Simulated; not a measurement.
Q: The mean radii <r> (bohr) of the occupied orbitals of an atom or ion are listed with their occupations. All-electron calculation, scalar-relativistic Kohn-Sham, r2SCAN, spin-unpolarised, spherical densities, finite nucleus; meta-GGA in the generalised Kohn-Sham scheme; Fermi nuclear charge, rms radius of each element as measured or else 0.836 A^(1/3) + 0.57 fm. Program: a radial shooting solver on a logarithmic mesh with Libxc functionals.

orbital  occ.      <r>
1s          2  0.01388
2s          2  0.05826
2p          6  0.05413
3s          2   0.1502
3p          6   0.1542
3d         10   0.1403
4s          2   0.3258
4p          6   0.3502
4d         10   0.3640
4f         14   0.3623
5s          2   0.6835
5p          6   0.7676
5d         10   0.9029
6s          2    1.487
6p          6    1.765
5f          1    1.381

Name the element and its charge.

A: Z = 91, protactinium, charge +4: Pa4+ in [Rn] 5f1. The 1s radius gives Z: for a bare nucleus <r> = (2 gamma + 1)/(2Z) with gamma = sqrt(1 - (Z/c)^2), 0.01371 bohr for Z = 91, and screening makes it slightly larger (0.01388 here). The occupations add up to 87, and the charge is Z minus that.

Cost: the calculation behind this took 0.15 s on one thread (processor not recorded).
